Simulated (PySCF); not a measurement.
# Correlation energy of Pu⁶⁷⁺ (plutonium, charge +67)

[Ar] 3d9, 2D determinant. Calculation: PySCF 2.14, in an uncontracted even-tempered set (17 s from 20 bohr⁻², ratio 2.5; 13 p from 26 bohr⁻², ratio 2.5; 7 d from 26 bohr⁻², ratio 2.5; 4 f from 110 bohr⁻², ratio 2.7; 3 g from 160 bohr⁻², ratio 2.7); the spin-free X2C one-electron Hamiltonian (Gaussian nucleus). Frozen: [Ne]; 17 electrons correlated; the 27 highest virtual orbitals of each spin left out.

MP2 pair energies summed by pair of shells (mhartree):

```
 pair   energy  share (%)
3d-3d  -331.14       45.0
3p-3d  -237.92       32.3
3p-3p   -70.03        9.5
3s-3d   -54.64        7.4
3s-3p   -36.47        5.0
3s-3s    -5.67        0.8
```

Total MP2 correlation energy: -735.87 mhartree.

At this charge the one-electron X2C treatment keeps the bare 1/r₁₂, with no two-electron picture change or Breit term. The effect here is smaller than on the frozen 1s shell; and a scalar Hamiltonian misses the large spin-orbit splitting of the p shells.
